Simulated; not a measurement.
Reactions of `NB(S)[SiH2][SiH3]`.

Isolated molecules relaxed with PBE0-D4/def2-TZVP; ΔE leaves out vibrations. CCSD(T)/CBS adds triple-zeta CCSD(T) − MP2 to the extrapolated MP2 energy (def2 sets, frozen cores). This one scheme is used for every species, atoms too. DFT in def2-TZVPP. Open shells (•) are unrestricted, without spin–orbit coupling. Spin–orbit coupling would lower the free atoms: a little for B, S, Si. Elements past krypton have def2 core potentials. Bonds to Te are less sure, by a few kJ/mol each and by 10 to 20 or more in all where they break to atoms, as the def2 sets lack core-valence functions. One conformer a species, not always the lowest. Close contacts that the SMILES don't draw, and that count in the energies: Al···F 1.96 Å in `F[CH](F)[AlH2]`.

```
                                                                       reaction  MP2/CBS(def2) (eV)  PBE0-D4 (eV)  HF/CBS(def2) (eV)
                         `NB(S)[SiH2][SiH3]` + CH₃OH → `CO[SiH2][SiH3]` + `NBS`               -0.99         -0.81              -1.29
`NB(S)[SiH2][SiH3]` + `F[CH](F)[AlH2]` → `F[CH]([AlH2])[SiH2][SiH3]` + `NB(F)S`               -1.97         -1.85              -2.10
                                `NB(S)[SiH2][SiH3]` + H–F → `NB(F)S` + disilane               -1.30         -1.30              -1.83
  `NB(S)[SiH2][SiH3]` + `C=C([SiH3])OC` → `COB(N)S` + `C=C([SiH3])[SiH2][SiH3]`               -1.78         -1.56              -1.87
                      `NB(S)[SiH2][SiH3]` + `CCF` → `F[SiH2][SiH3]` + `CCB(N)S`               -2.25         -1.92              -2.23
                                    `NB(S)[SiH2][SiH3]` + H₂ → `NBS` + disilane               -0.27         -0.26              -0.73
                              `NB(S)[SiH2][SiH3]` + H₂ → `[SiH3][SiH2]BS` + NH₃                0.93          0.88               0.69
                              `NB(S)[SiH2][SiH3]` → B• + 8 H• + N• + S• + 2 Si•               43.67         43.58              32.23
                                       `NB(S)[SiH2][SiH3]` → `BN[SiH]([SiH3])S`               -0.60         -0.38              -0.69
                       `NB(S)[SiH2][SiH3]` + H₂Te → `[SiH3][SiH2][TeH]` + `NBS`               -0.90         -0.73              -0.89
```

(1) Give the CCSD(T)/CBS values in the same order. (Estimate.)

Largest T1 diagnostic: 0.016, for `[SiH3][SiH2]BS`.

## Answers

(1) Computed: -0.95, -1.89, -1.33, -1.71, -2.12, -0.31, 0.85, 43.59, -0.53, -0.79 eV.

Wall times of runs on species here (2 to 15 atoms): PBE0-D4/def2-TZVPP single point (21 runs), 0.05 to 4.6 s each on 2 to 4 threads, plus one NVIDIA H100 GPU for one of the runs; CCSD(T)/def2-TZVPP single point (21 runs), 0.1 s to 4.1 min each on 2 to 4 threads, plus one NVIDIA H100 GPU for 2 of the runs; PBE0-D4/def2-TZVP relaxation (21 runs), 0.15 s to 3.2 min each on 2 to 4 threads, plus one NVIDIA H100 GPU for one of the runs; PBE0-D4/def2-TZVP vibrational analysis (14 runs), 0.15 s to 3.4 min each on 2 to 4 threads. They ran on various AMD EPYC and Arm Neoverse processors (where recorded). Some hosts and some GPUs were shared with other jobs. The program was a development build.
